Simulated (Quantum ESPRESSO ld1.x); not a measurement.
Input (ld1.x (Quantum ESPRESSO 7.5)):

```
 &input
    zed=87.0,
    iswitch=1,
    rel=2,
    dft='BLYP',
    config='[Hg] 6p4 6d2',
    rel_dist='energy',
    lsmall=.true.,
    prefix='ld1',
    max_out_wfc=37,
    file_charge='ld1.rho',
 /
```

Output (excerpt):

```
     Program LD1 v.7.5 starts

     --------------------------- All-electron run ----------------------------

     dirac relativistic calculation

     atomic number is 87.00
     dft =BLYP   lsd =0 sic =0 latt =0  beta=0.20 tr2=1.0E-14
     Exchange-correlation= BLYP
                           (   1   3   1   3   0   0   0)
     mesh =2135 r(mesh) = 100.09221 a.u. xmin = -8.00 dx = 0.00800
     1 Ry =  13.60569312 eV, c = 137.03599908

     n l j   nl                  e(Ry)          e(Ha)          e(eV)
     Spin orbit split results
     1 0 0.5 1S 1( 2.00)     -7440.3829     -3720.1914   -101231.5663
     2 0 0.5 2S 1( 2.00)     -1360.3761      -680.1881    -18508.8599
     2 1 0.5 2P 1( 2.00)     -1309.1135      -654.5567    -17811.3959
     2 1 1.5 2P 1( 4.00)     -1095.1573      -547.5786    -14900.3739
     3 0 0.5 3S 1( 2.00)      -336.0781      -168.0391     -4572.5758
     3 1 0.5 3P 1( 2.00)      -312.8841      -156.4420     -4257.0048
     3 1 1.5 3P 1( 4.00)      -264.3348      -132.1674     -3596.4584
     4 0 0.5 4S 1( 2.00)       -81.8816       -40.9408     -1114.0558
     4 1 0.5 4P 1( 2.00)       -71.6330       -35.8165      -974.6169
     4 1 1.5 4P 1( 4.00)       -59.3488       -29.6744      -807.4819
     3 2 1.5 3D 1( 4.00)      -226.9636      -113.4818     -3087.9969
     3 2 2.5 3D 1( 6.00)      -216.8515      -108.4257     -2950.4144
     5 0 0.5 5S 1( 2.00)       -17.0309        -8.5155      -231.7179
     5 1 0.5 5P 1( 2.00)       -13.2700        -6.6350      -180.5474
     5 1 1.5 5P 1( 4.00)       -10.6324        -5.3162      -144.6611
     4 2 1.5 4D 1( 4.00)       -42.8432       -21.4216      -582.9109
     4 2 2.5 4D 1( 6.00)       -40.5591       -20.2795      -551.8344
     6 0 0.5 6S 1( 2.00)        -2.8026        -1.4013       -38.1309
     5 2 1.5 5D 1( 4.00)        -5.2177        -2.6089       -70.9909
     5 2 2.5 5D 1( 6.00)        -4.8509        -2.4254       -65.9999
     4 3 2.5 4F 1( 6.00)       -18.9794        -9.4897      -258.2274
     4 3 3.5 4F 1( 8.00)       -18.4193        -9.2096      -250.6069
     6 1 0.5 6P 1( 2.00)        -1.8290        -0.9145       -24.8854
     6 1 1.5 6P 1( 2.00)        -1.4546        -0.7273       -19.7903
     6 2 1.5 6D 1( 2.00)        -0.4609        -0.2304        -6.2703
     6 2 2.5 6D 1( 0.00)        -0.4382        -0.2191        -5.9626
     Averaged results
     1 0     1S 1( 2.00)     -7440.3829     -3720.1914   -101231.5663
     2 0     2S 1( 2.00)     -1360.3761      -680.1881    -18508.8599
     2 1     2P 1( 6.00)     -1166.4760      -583.2380    -15870.7146
     3 0     3S 1( 2.00)      -336.0781      -168.0391     -4572.5758
     3 1     3P 1( 6.00)      -280.5179      -140.2590     -3816.6405
     4 0     4S 1( 2.00)       -81.8816       -40.9408     -1114.0558
     4 1     4P 1( 6.00)       -63.4436       -31.7218      -863.1936
     3 2     3D 1(10.00)      -220.8963      -110.4482     -3005.4474
     5 0     5S 1( 2.00)       -17.0309        -8.5155      -231.7179
     5 1     5P 1( 6.00)       -11.5116        -5.7558      -156.6232
     4 2     4D 1(10.00)       -41.4727       -20.7364      -564.2650
     6 0     6S 1( 2.00)        -2.8026        -1.4013       -38.1309
     5 2     5D 1(10.00)        -4.9976        -2.4988       -67.9963
     4 3     4F 1(14.00)       -18.6593        -9.3297      -253.8728
     6 1     6P 1( 4.00)        -1.5794        -0.7897       -21.4886
     6 2     6D 1( 2.00)        -0.4473        -0.2236        -6.0857

     final scf error:  3.4E-15 reached in  28 iterations

     Etot =  -48657.737013 Ry,  -24328.868507 Ha, -662022.237862 eV

     Ekin =   58065.003493 Ry,   29032.501747 Ha,  790014.618714 eV
     Encl = -124227.228598 Ry,  -62113.614299 Ha,-1690197.549822 eV
     Eh   =   18372.101945 Ry,    9186.050972 Ha,  249965.181084 eV
     Exc  =    -867.613853 Ry,    -433.806927 Ha,  -11804.487838 eV

     normalization and overlap integrals

     s(1S/1S) =  1.000000  <r> =   0.0148  <r2> =    0.0003  r(max) =   0.0090
     s(2S/2S) =  1.000000  <r> =   0.0614  <r2> =    0.0045  r(max) =   0.0526
     s(2P/2P) =  1.000000  <r> =   0.0501  <r2> =    0.0032  r(max) =   0.0388
     s(2P/2P) =  1.000000  <r> =   0.0597  <r2> =    0.0043  r(max) =   0.0466
     s(3S/3S) =  1.000000  <r> =   0.1598  <r2> =    0.0294  r(max) =   0.1487
     s(3P/3P) =  1.000000  <r> =   0.1506  <r2> =    0.0265  r(max) =   0.1384
     s(3P/3P) =  1.000000  <r> =   0.1679  <r2> =    0.0328  r(max) =   0.1548
     s(4S/4S) =  1.000000  <r> =   0.3499  <r2> =    0.1384  r(max) =   0.3309
     s(4P/4P) =  1.000000  <r> =   0.3495  <r2> =    0.1392  r(max) =   0.3283
     s(4P/4P) =  1.000000  <r> =   0.3850  <r2> =    0.1684  r(max) =   0.3614
     s(3D/3D) =  1.000000  <r> =   0.1453  <r2> =    0.0248  r(max) =   0.1198
     s(3D/3D) =  1.000000  <r> =   0.1505  <r2> =    0.0264  r(max) =   0.1237
     s(5S/5S) =  1.000000  <r> =   0.7501  <r2> =    0.6295  r(max) =   0.7019
     s(5P/5P) =  1.000000  <r> =   0.7889  <r2> =    0.6996  r(max) =   0.7306
     s(5P/5P) =  1.000000  <r> =   0.8715  <r2> =    0.8537  r(max) =   0.8042
     s(4D/4D) =  1.000000  <r> =   0.3850  <r2> =    0.1710  r(max) =   0.3500
     s(4D/4D) =  1.000000  <r> =   0.3960  <r2> =    0.1807  r(max) =   0.3614
     s(6S/6S) =  1.000000  <r> =   1.7322  <r2> =    3.3573  r(max) =   1.5622
     s(5D/5D) =  1.000000  <r> =   1.0143  <r2> =    1.1738  r(max) =   0.8923
     s(5D/5D) =  1.000000  <r> =   1.0466  <r2> =    1.2500  r(max) =   0.9214
     s(4F/4F) =  1.000000  <r> =   0.3945  <r2> =    0.1839  r(max) =   0.3129
     s(4F/4F) =  1.000000  <r> =   0.4002  <r2> =    0.1892  r(max) =   0.3154
     s(6P/6P) =  1.000000  <r> =   1.9819  <r2> =    4.4256  r(max) =   1.7473
     s(6P/6P) =  1.000000  <r> =   2.2340  <r2> =    5.6273  r(max) =   1.9544
     s(6D/6D) =  1.000000  <r> =   3.5852  <r2> =   14.8895  r(max) =   2.8924
     s(6D/6D) =  1.000000  <r> =   3.7243  <r2> =   16.0543  r(max) =   3.0105

     ------------------------ End of All-electron run ------------------------
```

Run on one thread of a shared host, so times are rough (Intel(R) Xeon(R) Processor @ 2.60GHz): 0.92 s of CPU time, 1.6 s wall, 28 iterations on 2135 mesh points.
